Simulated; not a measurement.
The gradient vanishes at this geometry of CH2ClSi (charge +1).

```xyz
5

C     -0.4843     0.1114     0.1168
Si     1.2773    -0.0602     0.6494
Cl    -1.5642    -1.1374    -0.0124
H     -0.9593     1.1074     0.0555
H      1.7305    -0.0212    -0.8093
```
Charge +1, spin multiplicity 1.

**Question.** Minimum or saddle, according to PBE/def2-TZVP, restricted?

**Answer.** Minimum. Modes (cm⁻¹): 108, 258, 400, 588, 841, 939 (the lowest ones). Another start of this set ends 29.0 kcal/mol lower at this level (bonds 1 Cl–Si, 2 C–H, 1 C–Si; Cs).
